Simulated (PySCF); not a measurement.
bifluoride (F2H), SMILES F.[F-] (of its parts, which are bonded in the computed structure), charge -1, multiplicity 1. The structure is a stationary point at PBE0-D3(BJ)/def2-TZVPD.

Calculation: PBE0-D3(BJ)/def2-TZVPD in PySCF.

Harmonic wavenumbers (cm⁻¹): 633, 1313, 1313, 1427. Rotational constants (GHz): 10.18 (linear); symmetry number 2.

Q: Work out the zero-point energy and the ideal-gas rigid-rotor harmonic-oscillator thermochemistry at 298.15 K and 1 atm.

A: ZPE = ½ Σ hcν = ½ × 4686 cm⁻¹ = 6.70 kcal/mol. H − E(el) = 8.88 kcal/mol. Entropy in cal/(mol K): translation 36.91, rotation 13.36, vibration 0.46, total 50.73. G − E(el) = -6.25 kcal/mol. Cp = 8.30 cal/(mol K).
